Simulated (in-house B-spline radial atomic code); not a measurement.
Ionisation energies along the 32-electron series, configuration [Ar] 3d10 4s2 4p2, as differences of self-consistent energies. Dirac energy differences include first-order Breit, QED and recoil terms. NIST's values go from ground level to ground level; the uncertainty of those that are theory runs from under 0.1 % in few-electron ions to several per cent in heavy many-electron ones. Computed with an all-electron radial atomic-structure program (B-spline basis): Dirac-Hartree-Fock, average of the configuration, finite nuclei.

| ion | configuration after | ionisation energy (eV) | IE/(q+1)² (eV) | Breit and QED recoil part (eV) | tabulated value (eV) | computed minus tabulated (eV) |
| --- | --- | --- | --- | --- | --- | --- |
| Pu62+ | [Ar] 3d10 4s2 4p1 | 4267.1 | 1.0751 | -6.0437 | 4496 | -229 |
| Am63+ | [Ar] 3d10 4s2 4p1 | 4399.0 | 1.074 | -6.3275 | 4642 | -243 |
| Cm64+ | [Ar] 3d10 4s2 4p1 | 4533.2 | 1.0729 | -6.6217 | 4791 | -258 |
| Bk65+ | [Ar] 3d10 4s2 4p1 | 4669.7 | 1.072 | -6.9266 | 4940 | -270 |
| Cf66+ | [Ar] 3d10 4s2 4p1 | 4808.6 | 1.0712 | -7.2426 | 5100 | -291 |
| Es67+ | [Ar] 3d10 4s2 4p1 | 4949.8 | 1.0705 | -7.5702 | 5260 | -310 |

Where a p, d or f electron is removed, the computed value is a mean over both j, so part of the spin-orbit splitting enters the gap to the tabulated one, beside averaging over terms, missing correlation and the tabulated value's own uncertainty.

Timing: 12 timed runs behind this took 0.52 to 1.2 s of wall time each (median 0.66 s), on one thread (processor not recorded).
